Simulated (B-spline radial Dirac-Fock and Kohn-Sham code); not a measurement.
Hs¹⁰²⁺: scattering cross sections and density moments

System: hassium as Hs¹⁰²⁺, [He] 2s2 2p2 (predicted ground configuration).

The run's input, task.json:

```json
{"items": [{
  "Z": 108,
  "q": 102,
  "cfg": [[1, 0, 2], [2, 0, 2], [2, 1, 2]],
  "A": 269,
  "rrms": 5.9666,
  "do": ["scatter"],
  "s": [0.0, 0.06, 0.07, 0.08, 0.1, 0.12, 0.14, 0.17, 0.2, 0.24, 0.29, 0.34, 0.41, 0.49, 0.59, 0.71, 0.85, 1.01, 1.21, 1.45, 1.74, 2.08, 2.49],
  "pz": [0, 0.1, 0.2, 0.3, 0.4, 0.5, 0.6, 0.8, 1.0, 1.2, 1.4, 1.6, 1.8, 2.0, 2.5, 3.0, 4.0, 5.0, 7.0, 10.0, 15.0, 20.0, 30.0, 40.0, 60.0, 100.0],
  "hv_scatter": [1000, 2000, 30000, 50000, 100000, 200000, 500000, 1000000]
}]}
```

Launch: `python xray_run.py task.json out`

Method: Dirac-Fock densities. Computed with a radial finite-basis atomic code.

| Item | Value |
| --- | --- |
| Sum of ⟨r⟩ | 0.1867 bohr |
| Sum of ⟨r²⟩ | 0.008840 bohr² |
| Sum of ⟨1/r⟩ | 501.71 per bohr |
| Langevin diamagnetic susceptibility | -0.00700 × 10⁻⁶ cm³/mol |
| Lamb shielding (α²/3)Σ⟨1/r⟩ | 8906 ppm |

Coherent scattering is the Thomson cross section weighted by f₀², without anomalous dispersion; incoherent scattering is Klein-Nishina weighted by S. The Lamb formula is the non-relativistic shielding expression. Electron correlation is left out. A dash stands where the photon energy is too low for the impulse approximation behind that column.

| hν (keV) | coherent (b) | incoherent (b) | incoherent per electron (b) |
| --- | --- | --- | --- |
| 1 | 23.95 | – | – |
| 2 | 23.94 | – | – |
| 30 | 22.51 | – | – |
| 50 | 20.32 | – | – |
| 100 | 13.95 | – | – |
| 200 | 6.678 | – | – |
| 500 | 1.982 | 1.319 | 0.220 |
| 1000 | 0.6443 | 1.113 | 0.186 |

Incoherent scattering overtakes coherent scattering between 500 and 1000 keV.
